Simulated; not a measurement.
Reactions of C2H5NSi, SMILES `[SiH3]C1=NC1`.

Isolated molecules relaxed with PBE0-D4/def2-TZVP; ΔE leaves out vibrations. CBS: MP2 limit from def2 TZ/QZ plus the TZ coupled-cluster correction, frozen cores. This one scheme is used for every species. Functionals use def2-TZVPP. For Se outer-core shells are correlated without core-valence functions, which leaves a few kJ/mol of doubt a bond. Scalar relativity is left out up to krypton. Each species was taken in one conformer, which may not be the lowest.

| reaction | CCSD(T)/CBS(def2) (kcal/mol) |
| --- | --- |
| `[SiH3]C1=NC1` + `N=CF` → `F/C=N/[SiH3]` + `C1=NC1` | -7.1 |
| `[SiH3]C1=NC1` + H₂S → `SC1=NC1` + SiH₄ | 8.9 |
| `[SiH3]C1=NC1` + `[AlH2][SeH]` → `[AlH2][Se][SiH3]` + `C1=NC1` | -11.7 |
| `[SiH3]C1=NC1` → `C1=NC[SiH2]1` | ? |
| `[SiH3]C1=NC1` → `N=C1C[SiH2]1` | ? |
| `[SiH3]C1=NC1` → `C1=NC1` + `[SiH2]` | 60.4 |
| `[SiH3]C1=NC1` + `CCB(O)S` → `CCB(S)O[SiH3]` + `C1=NC1` | ? |
| `[SiH3]C1=NC1` → `C1=C[SiH2]N1` | -32.9 |
| `[SiH3]C1=NC1` → `NC#C[SiH3]` | -12.7 |

Fill in the missing values. (An estimate is asked.)

The calculation gave: `[SiH3]C1=NC1` → `C1=NC[SiH2]1`: -14.9 kcal/mol; `[SiH3]C1=NC1` → `N=C1C[SiH2]1`: +0.5 kcal/mol; `[SiH3]C1=NC1` + `CCB(O)S` → `CCB(S)O[SiH3]` + `C1=NC1`: -16.6 kcal/mol.

Largest T1 diagnostic: 0.014, for `[SiH2]`.

Wall-clock times of runs on species here: PBE0-D4/def2-TZVP vibrational analysis (15 runs), 0.9 s to 3.4 min each. They ran on 2 to 4 threads of various AMD EPYC, Arm Neoverse and Intel Xeon processors (where recorded). Some shared hosts; development build.
